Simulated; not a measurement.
Sg+, 105 electrons, occupied as [Rn] 5f14 6d3 7s2 (the NIST ground configuration). All-electron calculation, scalar-relativistic Kohn-Sham, PBE, spin-polarised, spherical densities, point nucleus; open shells are filled with parallel spins first (spin-orbit coupling, left out, can overturn this in heavy ions). Program: a radial shooting solver on a logarithmic mesh with Libxc functionals.

Normalised radial functions P(r) = r R(r), r in bohr:

r,7s up
0.002269,0.0576
0.003609,0.0610
0.005786,0.0522
0.009276,0.0220
0.01487,-0.0319
0.02365,-0.0823
0.03792,-0.0625
0.06079,0.0625
0.09669,0.1095
0.155,-0.1020
0.2485,-0.0842
0.3984,0.2310
0.6336,-0.1264
1.016,-0.2929
1.629,0.3937
2.59,0.7031
4.153,0.3339
6.657,0.0469

7s up: eigenvalue -14.866 eV, 6 radial nodes at r = 0.0115, 0.0494, 0.128, 0.277, 0.571, 1.28 bohr, <r> = 2.75 bohr, 90 % of the charge inside 3.96 bohr.

Timing: the run behind this took 0.45 s (wall time) on one thread (processor not recorded).
